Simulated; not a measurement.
All-electron atom: the lawrencium ion Lr84+ in [Ar] 3d1.

Method: scalar-relativistic Kohn-Sham, exchange-only LDA, spin-polarised, spherical densities, point nucleus; open shells are filled with parallel spins first (spin-orbit coupling, left out, can overturn this in heavy ions); computed with a radial shooting solver on a logarithmic mesh with Libxc functionals.

Energy parts (eV):
total: -770991.56
kinetic: 1020741.43
electron-nucleus: -1851109.01
Hartree: 66676.86
exchange: -7300.84

Orbitals (lengths in bohr, moments of r in powers of bohr; r(max) is where P^2 peaks):
orbital  occ.  eigenvalue (eV)    r(max)       <r^4>
1s up       1        -162037.1  0.006457   1.032e-07
1s down     1        -162036.9  0.006457   1.032e-07
2s up       1        -37795.78   0.03993  0.00001292
2s down     1        -37787.83   0.03993  0.00001291
2p up       3        -31443.72   0.03552  0.00001339
2p down     3        -31436.32   0.03551  0.00001338
3s up       1        -14678.40    0.1112   0.0003815
3s down     1        -14667.08    0.1113   0.0003820
3p up       3        -12885.63    0.1158   0.0004708
3p down     3        -12874.98    0.1158   0.0004715
3d up       1        -11823.30   0.09356   0.0003323
3d down     0        -11810.21   0.09359   0.0003331

The highest occupied level is 3d up at -11823.3 eV. Summed over all electrons, <r^2> = 0.1729 bohr^2, which gives a Langevin (diamagnetic) susceptibility term of -0.137 x 10^-6 cm^3/mol. Spin moment in Bohr magnetons: 1.

The calculation behind this took 0.15 s (wall time) on one thread (processor not recorded).
